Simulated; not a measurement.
Someone proposes this structure and relaxes it. [CH2N]+ (intended: SMILES C#[NH+]), positions of C1 and N2 exchanged.

```xyz
4

C     -0.5802     0.0417    -0.0168
N      0.5502    -0.0406     0.0159
H      1.6243    -0.1007     0.0522
H     -1.5943     0.0995    -0.0513
```
Charge +1, spin multiplicity 1.

Method: frozen-core CCSD(T)/def2-TZVP, restricted.

After 6 energy evaluations the energy has fallen by 3.71 kcal/mol and it is the intended molecule with like atoms exchanged. The end point (C∞v): minimum.

Final geometry:
Bonds (Å): C1–N2 1.140, C1–H4 1.083, N2–H3 1.017; angles (°): N2–C1–H4 180.0, C1–N2–H3 180.0.

Bonds are judged by distance (1.2 times the sum of covalent radii, 1.32 for bridging hydrogen, 1.5 where pieces are held stiffly; atoms across a flat four-ring of two O, N, S or halogen bridges, and doubly bridged s-block atoms, are not joined).
